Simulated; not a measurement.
`C[S][SnH2][CH3]` + `C=CBCl` → `C=[CH][SnH2][CH3]` + `CSBCl`  (redistribution)

Gas-phase electronic energies from the program, PBE0-D4/def2-TZVP geometries. CBS: MP2 limit from def2 TZ/QZ plus the TZ coupled-cluster correction, frozen cores. DFT in def2-TZVPP. HSE06 is defined as in plane-wave codes. Elements past krypton have def2 core potentials. For Sn outer-core shells are correlated without core-valence functions, which leaves a few kJ/mol of doubt a bond. One conformer a species, not always the lowest.

`C[S][SnH2][CH3]`:

```xyz
12

C    -1.933    0.329    0.937
S    -1.448    1.205   -0.580
Sn    0.925    0.852   -0.502
C     1.337   -1.240   -0.673
H    -1.711   -0.737    0.876
H    -1.452    0.757    1.817
H    -3.011    0.451    1.038
H     1.498    1.446    0.999
H     1.574    1.741   -1.807
H     0.914   -1.619   -1.602
H     0.893   -1.775    0.167
H     2.414   -1.410   -0.670
```

`C=CBCl`:

Cartesian coordinates in Å:
```
C 0.041 -1.176 0.552
C -0.508 -0.018 0.171
B 0.332 1.010 -0.591
Cl -0.357 2.535 -1.103
H 1.079 -1.401 0.327
H -0.512 -1.938 1.094
H -1.551 0.175 0.413
H 1.477 0.812 -0.863
```

`C=[CH][SnH2][CH3]`:

```xyz
12

C    -1.807   -0.926    0.182
C    -0.949   -0.599    1.141
Sn    0.899    0.377    0.736
C     1.048    0.669   -1.378
H    -1.615   -0.715   -0.867
H    -2.751   -1.424    0.397
H    -1.204   -0.839    2.171
H     0.954    1.880    1.556
H     2.199   -0.585    1.303
H     0.221    1.286   -1.730
H     1.019   -0.293   -1.892
H     1.986    1.168   -1.620
```

`CSBCl`:

```xyz
8

C     0.241   -0.656   -1.102
S     0.632   -0.651    0.665
B    -0.266    0.742    1.273
Cl   -0.175    1.131    2.976
H    -0.426    0.170   -1.341
H     1.165   -0.558   -1.669
H    -0.239   -1.600   -1.355
H    -0.931    1.421    0.554
```

```json
{"level": "LDA (SPW92)", "ΔE (kcal/mol)": "2.2", "difference from CCSD(T)/CBS": "-2.1"}
{"level": "revPBE-D4", "ΔE (kcal/mol)": "3.7", "difference from CCSD(T)/CBS": "-0.6"}
{"level": "B97M-V", "ΔE (kcal/mol)": "5.2", "difference from CCSD(T)/CBS": "0.9"}
{"level": "CAM-B3LYP-D4", "ΔE (kcal/mol)": "5.0", "difference from CCSD(T)/CBS": "0.7"}
{"level": "ωB97M-V", "ΔE (kcal/mol)": "4.4", "difference from CCSD(T)/CBS": "0.1"}
{"level": "revPBE", "ΔE (kcal/mol)": "4.0", "difference from CCSD(T)/CBS": "-0.3"}
{"level": "HSE06", "ΔE (kcal/mol)": "4.5", "difference from CCSD(T)/CBS": "0.2"}
{"level": "BHLYP", "ΔE (kcal/mol)": "6.6", "difference from CCSD(T)/CBS": "2.3"}
{"level": "HF/def2-SVP", "ΔE (kcal/mol)": "8.7", "difference from CCSD(T)/CBS": "4.4"}
{"level": "MP2/def2-TZVPP", "ΔE (kcal/mol)": "3.0", "difference from CCSD(T)/CBS": "-1.3"}
{"level": "CCSD(T)/CBS", "ΔE (kcal/mol)": "4.3", "difference from CCSD(T)/CBS": "0"}
```

Problem. What do rigid-rotor, harmonic-oscillator terms from PBE0-D4/def2-TZVP frequencies (298.15 K, 1 bar) make of the CCSD(T)/CBS value? (An estimate is asked.)

Solution. The calculation gave: ΔZPE = -0.4 kcal/mol, ΔH = +3.8 kcal/mol, ΔS = -3 J/(mol·K), ΔG = +4.0 kcal/mol. Modes under 50 cm⁻¹ make the entropy rough.

Largest T1 diagnostic among the species: 0.013.

From PBE to PBE0 (25 % exact exchange), in def2-TZVPP and without D4, ΔE moves by +0.8 kcal/mol. At CCSD(T), def2-SVP lies −1.7 kcal/mol from the extrapolated value and def2-TZVPP −1.3 kcal/mol. In def2-TZVPP, CCSD(T) changes the Hartree–Fock value by −5.8 kcal/mol (the triples alone add −0.7 kcal/mol) and MP2 changes it by −5.8 kcal/mol.

CCSD(T)/CBS has its own doubt, a few kJ/mol and more with outer-core shells, so smaller differences from it don't rank the levels.

Wall times of runs on species here (8 to 12 atoms): revPBE-D4/def2-TZVPP single point (4 runs), 1.4 to 2.4 s each; PBE0-D4/def2-TZVPP single point (4 runs), 2 to 3.7 s each; B3LYP-D4/def2-TZVPP single point (4 runs), 3.2 to 6 s each; B97M-V/def2-TZVPP single point (4 runs), 4.5 to 11 s each; PBE0-D4/def2-TZVP relaxation (4 runs), 14 to 47 s each; PBE0-D4/def2-TZVP vibrational analysis (4 runs), 76 s to 2.2 min each. They ran on 2 to 4 threads of Intel Xeon Platinum 8581C (where recorded). Some hosts were shared with other jobs. The program was a development build.
